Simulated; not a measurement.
Values are calculated unless marked as measured or tabulated.
Coulomb parameter of the 5f shell of the plutonium ion Pu3+ in the model configuration [Rn] 5f3 7p2, as a second difference U = [E(n + 1) + E(n - 1) - 2 E(n)] / (1)^2 with all orbitals relaxed. "Bare": the charge of the atom changes with n. "Screened": the 7p shell takes up the change at fixed total charge, which measures U(5f,5f) + U(7p,7p) - 2 U(5f,7p). Level of theory: Dirac Kohn-Sham, BLYP, spin-unpolarised, spherical densities, finite nucleus; open shells are shared between the two j in proportion to 2j + 1; Fermi nuclear charge, rms radius 5.8948 fm (a radial shooting solver on a logarithmic mesh with Libxc functionals).

case         configuration  E - E(n) (eV)
start         [Rn] 5f3 7p2          0.000
bare +1       [Rn] 5f4 7p2        -34.828
bare -1       [Rn] 5f2 7p2         49.900
screened +1   [Rn] 5f4 7p1        -18.847
screened -1   [Rn] 5f2 7p3         24.643

U(bare) = 15.072 eV, U(screened by 7p) = 5.796 eV.

Timing: 5 timed runs behind this took 0.29 to 0.3 s of wall time each (median 0.3 s), on one thread (processor not recorded).
